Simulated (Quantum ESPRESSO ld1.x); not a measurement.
Isoelectronic series with 36 electrons, all held in the configuration [Kr], which need not be the ground one along the series. All-electron calculation, Dirac Kohn-Sham, relativistic LDA (MacDonald-Vosko exchange, VWN5 correlation), spin-unpolarised, spherical densities, point nucleus. Program: ld1.x of Quantum ESPRESSO 7.5. Total energies (hartree) and mean radii <r> (bohr):

ion    E (hartree)   4p3/2   4p1/2   4s1/2   3d5/2
Kr       -2784.199   1.961   1.912   1.570  0.5580
Ru8+      -4505.32   1.038   1.017  0.9657  0.3839
Te16+     -6686.93  0.7413  0.7223  0.7074  0.2948
Nd24+     -9349.30  0.5807  0.5618  0.5584  0.2397
Er32+    -12520.90  0.4780  0.4582  0.4596  0.2021
Os40+    -16240.14  0.4061  0.3849  0.3886  0.1747
Po48+    -20559.24  0.3526  0.3297  0.3345  0.1538
Fm64+    -31321.59  0.2780  0.2505  0.2559  0.1240

Estimate the row of U56+.

Answer. E (hartree) -25551.05; 4p3/2 0.3111; 4p1/2 0.2862; 4s1/2 0.2914; 3d5/2 0.1374.

Cost: 9 timed runs behind this took 0.65 to 0.91 s of wall time each (median 0.73 s), on one thread of Intel Xeon at 2.6 GHz. The hosts were shared with other jobs.
